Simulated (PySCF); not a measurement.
## Deuteron quadrupole couplings in `C#CP(C)CCC`

C6H11P.
Numbering: `[CH:1]#[C:2][P:3]([CH3:4])[CH2:5][CH2:6][CH3:7]` (hydrogens: H8 on C1; H9, H10, H11 on C4; H12, H13 on C5; H14, H15 on C6; H16, H17, H18 on C7)

Structure used (GFN2-xTB), in Å, numbered top down from 1:
```xyz
18
C6H11P angstrom
C     -2.0178    1.9287    1.3670
C     -1.6243    0.8154    1.1406
P     -1.0442   -0.8493    0.9799
C     -2.3105   -1.4088   -0.2594
C      0.3473   -0.4932   -0.2151
C      1.5132    0.1927    0.4888
C      2.6607    0.4810   -0.4713
H     -2.3655    2.9087    1.5222
H     -2.0487   -2.4066   -0.6087
H     -3.2825   -1.4574    0.2283
H     -2.3668   -0.7276   -1.1074
H      0.6755   -1.4512   -0.6318
H     -0.0215    0.1294   -1.0364
H      1.8681   -0.4439    1.3034
H      1.1625    1.1285    0.9318
H      2.3322    1.1384   -1.2739
H      3.0302   -0.4417   -0.9142
H      3.4833    0.9632    0.0513
```

Level: PBE0/pcSseg-1 (PySCF, non-relativistic); Q(2H) = 0.00286 b; rigid geometry, the same for H and D, with no vibrational averaging.

**Question.** Rank these positions by the coupling χzz of a deuteron there, largest first.
A. H12 (methylene hydrogen)
B. H8 (alkyne hydrogen)
C. H16 (methyl hydrogen)

**Answer.** B (263 kHz), C (211 kHz), A (203 kHz).

**Question.** Tabulate Vzz, the asymmetry η and χzz = 234.96 MHz × Q × Vzz for every hydrogen position.

**Answer.** 
```
atom  bonded to  bond length (Å)  Vzz (au)     η  χzz (kHz)
  H8         C1            1.051    0.3912  0.01        263
  H9         C4            1.089    0.3147  0.02        211
 H10         C4            1.089    0.3148  0.02        212
 H11         C4            1.089    0.3127  0.01        210
 H12         C5            1.095    0.3015  0.02        203
 H13         C5            1.095    0.3002  0.03        202
 H14         C6            1.093    0.3008  0.03        202
 H15         C6            1.093    0.2978  0.03        200
 H16         C7            1.088    0.3140  0.02        211
 H17         C7            1.088    0.3143  0.02        211
 H18         C7            1.087    0.3168  0.02        213
```

**Question.** How does χzz go with the bond length over the 11 C–H bonds?

**Answer.** A straight-line fit has a slope of -14.2 kHz for each 0.01 Å, with a correlation coefficient of -1.00, over lengths from 1.051 to 1.095 Å. The longer bonds have the smaller couplings here.

**Question.** Give the 2H NMR doublet splittings at H14 for a magnetic field along the z, y and x axes of the gradient: 3χ/2, 3χ(1 + η)/4, 3χ(1 − η)/4.

**Answer.** With |χ| = 202.1 kHz and η = 0.028: 303, 156 and 147 kHz, to first order and without motion.

Isolated species at its GFN2-xTB geometry (one conformer only). GFN2-xTB bond lengths can be off by several hundredths of an ångström, more for odd bonds, and the gradients follow them. The basis is small and wasn't made for field gradients, so the couplings can be 20 % off.

Time and hardware: the PBE0/pcSseg-1 NMR shielding run behind this (18 atoms in its input) took 92 s of wall time on one thread (processor not recorded).
